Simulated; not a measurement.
The gradient vanishes at this geometry of Se2Cl2 (point group C2v).

```xyz
4

Se    -1.0435     0.0000    -1.2193
Se    -1.0435     0.0000     1.2193
Cl     1.0435     0.0000    -1.6603
Cl     1.0435     0.0000     1.6603
```
Charge 0, spin multiplicity 1.

Task: Minimum or saddle, according to PBE0-D3(BJ)/def2-TZVP, restricted as run?

Result: First-order saddle, 108i cm⁻¹. Modes (cm⁻¹): 108i, 125, 161, 255, 440, 446. The lowest imaginary mode moves mainly Cl4, Cl3, Se2, Se1. Stepping along it and relaxing lowers the energy by 72.5 kJ/mol: the network is kept, and the end is a twisted (dihedral 87°) chain Cl–Se–Se–Cl, SMILES Cl[Se][Se]Cl (that point against this one: Se–Se 2.23 against 2.44 Å; Cl–Se 2.19 against 2.13 Å; Cl–Se–Se–Cl torsions 87° against 0°), and the point group is then C2 (minimum). The finite-difference Hessian keeps the D3 coordination weights fixed.
